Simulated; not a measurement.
Valence configurations of Cm+ (all share [Rn]). Method: scalar-relativistic Kohn-Sham, r2SCAN, spin-unpolarised, spherical densities, finite nucleus; meta-GGA in the generalised Kohn-Sham scheme; Fermi nuclear charge, rms radius 5.8153 fm; computed with a radial shooting solver on a logarithmic mesh with Libxc functionals. Energies are relative to 5f7 7s2; eigenvalues in eV.

| valence | E (eV) | e(5f) | e(6d) | e(7p) | e(7s) |
|---|---|---|---|---|---|
| 5f9 | -1.264 | -4.987 | - | - | - |
| 5f7 7s2 | 0.000 | -14.585 | - | - | -10.557 |
| 5f7 6d0.5 7s1.5 | 1.014 | -13.861 | -8.110 | - | -10.158 |
| 5f7 6d1 7s1 | 2.025 | -13.169 | -7.689 | - | -9.689 |
| 5f7 7s1.5 7p0.5 | 2.419 | -15.376 | - | -6.181 | -10.927 |
| 5f7 6d2 | 4.034 | -11.857 | -6.845 | - | - |
| 5f7 6d1 7p1 | 6.353 | -14.686 | -8.787 | -6.107 | - |
| 5f6 6d1 7s2 | 7.482 | -18.685 | -9.836 | - | -11.243 |
| 5f6 7s2 7p1 | 11.773 | -21.861 | - | -7.253 | -12.760 |
| 5f5 6d2 7s2 | 17.867 | -22.881 | -11.061 | - | -11.808 |

NIST lists [Rn] 5f7 7s2 as the ground configuration; this level of theory puts 5f9 lower, by 1.264 eV. The energies are those of spherical spin-averaged densities, not of single terms.

Cost: 10 timed runs behind this needed 0.18 to 0.23 s of wall time each (median 0.21 s), on one thread (processor not recorded).
